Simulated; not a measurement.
Consider the redistribution: `C[Si](F)(Cl)C#N` + `[F][Al]([Cl])[Br]` → `C[Si](Cl)(Cl)C#N` + `[F][Al]([F])[Br]`.

Program: an electronic-structure code. Geometries: PBE0-D4/def2-TZVP. ΔE: electronic, gas phase. CBS: MP2 limit from def2 TZ/QZ plus the TZ coupled-cluster correction, frozen cores. DFT in def2-TZVPP. B3LYP here is the variant with VWN-RPA as its local correlation; programs differ in this. For Br outer-core shells are correlated without core-valence functions, which leaves a few kJ/mol of doubt a bond. Scalar relativity is left out up to krypton.

`C[Si](F)(Cl)C#N`:

```xyz
9

C    -0.615   -0.322    1.066
Si    0.336    0.550   -0.236
F    -0.345    1.925   -0.623
Cl    2.254    0.911    0.310
C     0.393   -0.446   -1.789
N     0.408   -1.109   -2.730
H    -1.639   -0.499    0.729
H    -0.151   -1.285    1.292
H    -0.642    0.275    1.980
```

`[F][Al]([Cl])[Br]`:

Z-matrix (Å, degrees):
```
Al
F 1 1.633
Br 1 2.220 2 119.2
Cl 1 2.066 2 119.0 3 180.0
```

`C[Si](Cl)(Cl)C#N`:

Cartesian coordinates in Å:
```
C 0.244 -0.347 -1.210
Si 0.336 0.202 0.542
Cl 1.428 -1.082 1.677
Cl 1.096 2.080 0.705
C -1.354 0.252 1.281
N -2.425 0.270 1.705
H -0.196 -1.345 -1.267
H 1.244 -0.376 -1.647
H -0.373 0.346 -1.786
```

`[F][Al]([F])[Br]`:

Z-matrix (Å, degrees):
```
Al
F 1 1.631
Br 1 2.216 2 120.6
F 1 1.631 2 118.9 3 -180.0
```

```json
{"species": "`C[Si](F)(Cl)C#N`", "B3LYP energy (Eh)": "-982.59545"}
{"species": "`[F][Al]([Cl])[Br]`", "B3LYP energy (Eh)": "-3376.97798"}
{"species": "`C[Si](Cl)(Cl)C#N`", "B3LYP energy (Eh)": "-1342.91793"}
{"species": "`[F][Al]([F])[Br]`", "B3LYP energy (Eh)": "-3016.64474"}
```

Work out ΔE.

ΔE = (-1342.91793) + (-3016.64474) − (-982.59545) − (-3376.97798) = 0.01076 Eh = +28.3 kJ/mol. CCSD(T)/CBS gives +24.3 kJ/mol.

Largest T1 diagnostic among the species: 0.012.

The D4 term adds −3.5 kJ/mol with B3LYP and −1.9 kJ/mol with PBE0; it sums over pairs of atoms, weighted by their polarisabilities, and B3LYP, whose exchange is more repulsive, gets the larger term. From BLYP to BHLYP (50 % exact exchange), in def2-TZVPP and without D4, ΔE moves by +6.5 kJ/mol. In def2-TZVPP, CCSD(T) changes the Hartree–Fock value by −13.4 kJ/mol (the triples alone add −1.9 kJ/mol) and MP2 changes it by −18.4 kJ/mol.

Wall times of runs on species here (4 to 9 atoms): PBE0-D4/def2-TZVPP single point (4 runs), 1.9 to 5.5 s each on 2 threads; CCSD(T)/def2-TZVPP single point (4 runs), 3.6 to 29 s each on 2 threads, plus one NVIDIA H100 GPU for 2 of the runs; PBE0-D4/def2-TZVP relaxation (4 runs), 8.5 to 25 s each on 2 threads, plus one NVIDIA H100 GPU for 2 of the runs; PBE0-D4/def2-TZVP vibrational analysis (4 runs), 28 s to 1.8 min each on 2 threads, plus one NVIDIA H100 GPU for 2 of the runs. The processor was AMD EPYC 7R13 (where recorded). Some hosts and some GPUs were shared, so the times are rough. The program was a development build.
